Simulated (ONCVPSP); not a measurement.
## calcium (Ca): ONCV pseudisation with PBE, scalar-relativistic reference atom.

Input for ONCVPSP 4.0.1:

```
# ATOM AND REFERENCE CONFIGURATION
# atsym  z   nc   nv     iexc    psfile
  Ca 20.00    3    4        4      upf
#
#   n    l    f
    1    0    2.00
    2    0    2.00
    2    1    6.00
    3    0    2.00
    3    1    6.00
    4    0    1.50
    4    1    0.50
#
# PSEUDOPOTENTIAL AND OPTIMIZATION
# lmax
    3
#
#   l,   rc,      ep,       ncon, nbas, qcut
    0    2.10    0.00    3    7    4.30
    1    2.50    0.00    4    8    4.70
    2    2.50    0.41    3    7    3.40
    3    2.50    0.04    3    6    4.10
#
# LOCAL POTENTIAL
# lloc, lpopt,  rc(5),   dvloc0
    4    2    1.65    6.00
#
# VANDERBILT-KLEINMAN-BYLANDER PROJECTORs
# l, nproj, debl
    0    2    0.30
    1    2    2.50
    2    2    2.50
    3    2    2.50
#
# MODEL CORE CHARGE
# icmod, fcfact, rcfact
    3    5.00    1.10
#
# LOG DERIVATIVE ANALYSIS
# epsh1, epsh2, depsh
   -3.00    5.00    0.02
#
# OUTPUT GRID
# rlmax, drl
    6.00    0.01
#
# TEST CONFIGURATIONS
# ncnf
    4
# nvcnf
#   n    l    f
    4
    3    0    2.00
    3    1    6.00
    4    0    2.00
    4    1    0.00
#
    4
    3    0    2.00
    3    1    6.00
    4    0    1.00
    4    1    0.00
#
    4
    3    0    2.00
    3    1    6.00
    4    0    0.00
    4    1    0.00
#
    4
    3    0    2.00
    3    1    6.00
    4    0    1.50
    4    1    0.00
#
```

Command:

```bash
oncvpsp.x < Ca.dat > Ca.out
```

Resulting log (shortened: citation, most of the input echo, consistency checks and plot data are left out):

```
ONCVPSP  (Optimized Norm-Conservinng Vanderbilt PSeudopotential)
scalar-relativistic version 4.0.1

#   n    l    f        energy (Ha)
    1    0    2.00    -1.4516434E+02
    2    0    2.00    -1.5254021E+01
    2    1    6.00    -1.2327560E+01
    3    0    2.00    -1.7562050E+00
    3    1    6.00    -1.0545572E+00
    4    0    1.50    -1.5099512E-01
    4    1    0.50    -6.1964356E-02

Reference configufation results
  iterations    20
  all-electron total energy (Ha)   -6.80281180D+02

Begin loop to  construct optimized pseudo wave functions
and semi-local pseudopoentials for all angular momenta

Calculating optimized projector #   1

 for l=   0

    Fraction of norm inside rc  0.968531
    Optimizing pswf for qcut=   4.29 a_B^-1,  ecut=   9.22 Ha
    Residual kinetic energy error=  2.53D-06 Ha

    Energy error per electron        Cutoff
         Ha          eV             Ha
         0.01000     0.27211        4.28
         0.00100     0.02721        5.80
         0.00010     0.00272        7.01
         0.00001     0.00027        8.45

Calculating optimized projector #   2

 for l=   0

    Fraction of norm inside rc  0.064845
    Optimizing pswf for qcut=   4.29 a_B^-1,  ecut=   9.22 Ha
    Residual kinetic energy error=  2.34D-05 Ha

    Energy error per electron        Cutoff
         Ha          eV             Ha
         0.01000     0.27211        3.06
         0.00100     0.02721        4.56
         0.00010     0.00272        5.83
         0.00001     0.00027       15.38

Calculating optimized projector #   1

 for l=   1

    Fraction of norm inside rc  0.974142
    Optimizing pswf for qcut=   4.70 a_B^-1,  ecut=  11.03 Ha
    Residual kinetic energy error=  8.63D-05 Ha

    Energy error per electron        Cutoff
         Ha          eV             Ha
         0.01000     0.27211        7.49
         0.00100     0.02721        9.24
         0.00010     0.00272       11.70
         0.00001     0.00027       30.51

Calculating optimized projector #   2

 for l=   1

    Fraction of norm inside rc  0.046579
    Optimizing pswf for qcut=   4.70 a_B^-1,  ecut=  11.03 Ha
    Residual kinetic energy error=  2.41D-05 Ha

    Energy error per electron        Cutoff
         Ha          eV             Ha
         0.01000     0.27211        5.24
         0.00100     0.02721        7.97
         0.00010     0.00272        9.92
         0.00001     0.00027       12.47

WARNING wellstate: localized bound state found for n= 3 l= 2
WARNING this state with energy -0.09190518
WARNING will be used for the first projector

   Wellstate for l =  2  n =  6
     eigenvalue =   2.4081
     asymptotic potential =   2.9081
     half-point radius =  4.7105

Calculating optimized projector #   1

 for l=   2

    Fraction of norm inside rc  0.666804
    Optimizing pswf for qcut=   3.39 a_B^-1,  ecut=   5.75 Ha
    Residual kinetic energy error=  3.35D-02 Ha

    Energy error per electron        Cutoff
         Ha          eV             Ha
         0.01000     0.27211       11.55
         0.00100     0.02721       31.87
         0.00010     0.00272       67.98

Calculating optimized projector #   2

 for l=   2

    Fraction of norm inside rc  0.209296
    Optimizing pswf for qcut=   3.39 a_B^-1,  ecut=   5.75 Ha
    Residual kinetic energy error=  6.05D-01 Ha

    Energy error per electron        Cutoff
         Ha          eV             Ha
         0.01000     0.27211       35.16
         0.00100     0.02721       52.86
         0.00010     0.00272      101.78

   Wellstate for l =  3  n =  4
     eigenvalue =   0.0400
     asymptotic potential =   0.5400
     half-point radius = 49.2455

   Wellstate for l =  3  n =  6
     eigenvalue =   2.5400
     asymptotic potential =   3.0400
     half-point radius =  4.5857

Calculating optimized projector #   1

 for l=   3

    Fraction of norm inside rc  0.000041
    Optimizing pswf for qcut=   4.09 a_B^-1,  ecut=   8.38 Ha
    Residual kinetic energy error=  7.22D-09 Ha

    Energy error per electron        Cutoff
         Ha          eV             Ha
         0.01000     0.27211        0.04
         0.00100     0.02721        0.23
         0.00010     0.00272        0.53
         0.00001     0.00027        1.21

Calculating optimized projector #   2

 for l=   3

    Fraction of norm inside rc  0.219224
    Optimizing pswf for qcut=   4.09 a_B^-1,  ecut=   8.38 Ha
    Residual kinetic energy error=  2.03D-02 Ha

    Energy error per electron        Cutoff
         Ha          eV             Ha
         0.01000     0.27211        9.48
         0.00100     0.02721       26.21
         0.00010     0.00272       34.91
         0.00001     0.00027       59.21

Construct Vanderbilt / Kleinmman-Bylander projectors

B matrix Hermiticity error, ll=   0
   1   2    7.5528E-05

  Orthonormal projector coefficients -5.4520E+00 -3.1052E+00

B matrix Hermiticity error, ll=   1
   1   2    2.9629E-05

  Orthonormal projector coefficients -5.8155E+00 -1.3855E+00

B matrix Hermiticity error, ll=   2
   1   2    4.1869E-05

  Orthonormal projector coefficients -5.6007E+00 -2.7755E+00

B matrix Hermiticity error, ll=   3
   1   2   -5.0452E-07

  Orthonormal projector coefficients -2.7609E+00 -9.2381E-01

Model core correction analysis
  based on d2Exc/dn_idn_j

d2excae - all-electron derivatives

   -4.045912D-02   -3.652557D-02   -2.404648D-03   -1.139990D-03
   -3.652602D-02   -3.448373D-02   -3.096018D-03   -1.219239D-03
   -2.403866D-03   -3.094902D-03   -3.012422D-02   -2.398568D-02
   -1.139942D-03   -1.219081D-03   -2.397310D-02   -2.743431D-02

d2excps - pseudofunction derivatives with no core correction

   -5.085289D-02   -3.567585D-02   -3.393370D-03   -1.317267D-03
   -3.567613D-02   -3.536332D-02   -2.977100D-03   -1.245078D-03
   -3.393787D-03   -2.975998D-03   -3.000771D-02   -2.393383D-02
   -1.317249D-03   -1.244927D-03   -2.392130D-02   -2.742121D-02

rms 2nd derivative error    2.649500E-03

rmatch, rhocmatch    0.6332    8.3296

Teter function model core charge with specified parameters

d2excps - pseudofunction derivatives with core correction

   -4.290966D-02   -3.450204D-02   -2.741575D-03   -1.246397D-03
   -3.450246D-02   -3.551504D-02   -2.862532D-03   -1.245979D-03
   -2.740915D-03   -2.861426D-03   -2.995516D-02   -2.392738D-02
   -1.246385D-03   -1.245837D-03   -2.391486D-02   -2.742099D-02

rms 2nd derivative error    9.891286E-04

Pseudoatom total energy  -36.304370

Diagnostic tests using Vanderbilt-Kleinman-Bylander pseudopotentials
  1 or more projectors used as specified by nproj input data

   l    rcore       rmatch      e in        delta e   norm test  slope test

   0   2.1072276   2.1712076  -1.7562050   0.0000038   1.0001152   1.0001070
   0   2.1072276   2.1712076  -0.1509951   0.0000046   1.0000476   0.9999918

   1   2.5064145   2.5825147  -1.0545572   0.0000000   1.0000786   1.0000746
   1   2.5064145   2.5825147  -0.0619644   0.0000005   1.0000112   1.0000094

   2   2.5064145   2.5825147  -0.0919052  -0.0002962   0.9995117   0.9968581
   2   2.5064145   2.5825147   2.4080948  -0.0005157   0.9995327   0.9995327

   3   2.5064145   2.5825147   0.0400000  -0.0000348   0.9999962   0.9999962
   3   2.5064145   2.5825147   2.5400000  -0.0000422   1.0002259   1.0002259

 Testing for bound ghosts
   n   l    E NL Schr. Eq   E Basis Diag.   E Cutoff

   1   0       -1.756201       -1.756185     42.91
   2   0       -0.150991       -0.116201     42.91

   2   1       -1.054557       -1.054522     48.53
   3   1       -0.061964       -0.027571     48.53

   3   2       -0.092201       -0.088929     41.05

 Testing for highly-localized positive-energy ghosts
       l    <radius>/rc     E Basis Diag.   E Cutoff

Test configuration 0

   n   l     f        eae           eps        diff
   1   0  2.0000 -145.16433886
   2   0  2.0000  -15.25402128
   2   1  6.0000  -12.32756015
   3   0  2.0000   -1.75620505   -1.75620121    3.83D-06
   3   1  6.0000   -1.05455717   -1.05455713    4.81D-08
   4   0  1.5000   -0.15099512   -0.15099053    4.59D-06
   4   1  0.5000   -0.06196436   -0.06196381    5.47D-07

    Total energies and differences
      AE_ref= -6.80281180D+02  AE_tst= -6.80281180D+02  dif=  0.00D+00
      PS_ref= -3.63043704D+01  PS_tst= -3.63043704D+01  dif=  6.95D-12
      PSP excitation error= -6.95D-12

Test configuration 1

   n   l     f        eae           eps        diff
   1   0  2.0000 -145.13811875
   2   0  2.0000  -15.22784431
   2   1  6.0000  -12.30141192
   3   0  2.0000   -1.73059058   -1.73012514    4.65D-04
   3   1  6.0000   -1.02927816   -1.02919875    7.94D-05
   4   0  2.0000   -0.13841232   -0.13838093    3.14D-05

    Total energies and differences
      AE_ref= -6.80281180D+02  AE_tst= -6.80325146D+02  dif= -4.40D-02
      PS_ref= -3.63043704D+01  PS_tst= -3.63483244D+01  dif= -4.40D-02
      PSP excitation error= -1.22D-05

Test configuration 2

   n   l     f        eae           eps        diff
   1   0  2.0000 -145.39686498
   2   0  2.0000  -15.48531520
   2   1  6.0000  -12.55898915
   3   0  2.0000   -1.98421177   -1.98461261   -4.01D-04
   3   1  6.0000   -1.28188040   -1.28173068    1.50D-04
   4   0  1.0000   -0.32947790   -0.32954754   -6.96D-05

    Total energies and differences
      AE_ref= -6.80281180D+02  AE_tst= -6.80093280D+02  dif=  1.88D-01
      PS_ref= -3.63043704D+01  PS_tst= -3.61164548D+01  dif=  1.88D-01
      PSP excitation error= -1.63D-05

Test configuration 3

   n   l     f        eae           eps        diff
   1   0  2.0000 -145.70978685
   2   0  2.0000  -15.79588576
   2   1  6.0000  -12.86974301
   3   0  2.0000   -2.28713139   -2.28978944   -2.66D-03
   3   1  6.0000   -1.58241450   -1.58267117   -2.57D-04

    Total energies and differences
      AE_ref= -6.80281180D+02  AE_tst= -6.79658898D+02  dif=  6.22D-01
      PS_ref= -3.63043704D+01  PS_tst= -3.56817293D+01  dif=  6.23D-01
      PSP excitation error= -3.59D-04

Test configuration 4

   n   l     f        eae           eps        diff
   1   0  2.0000 -145.26014070
   2   0  2.0000  -15.34936908
   2   1  6.0000  -12.42297836
   3   0  2.0000   -1.85062663   -1.85046935    1.57D-04
   3   1  6.0000   -1.14892667   -1.14879074    1.36D-04
   4   0  1.5000   -0.23084974   -0.23083349    1.63D-05

    Total energies and differences
      AE_ref= -6.80281180D+02  AE_tst= -6.80233136D+02  dif=  4.80D-02
      PS_ref= -3.63043704D+01  PS_tst= -3.62563253D+01  dif=  4.80D-02
      PSP excitation error= -1.94D-06
```

The run took about 3.5 s on one core of a shared server CPU.
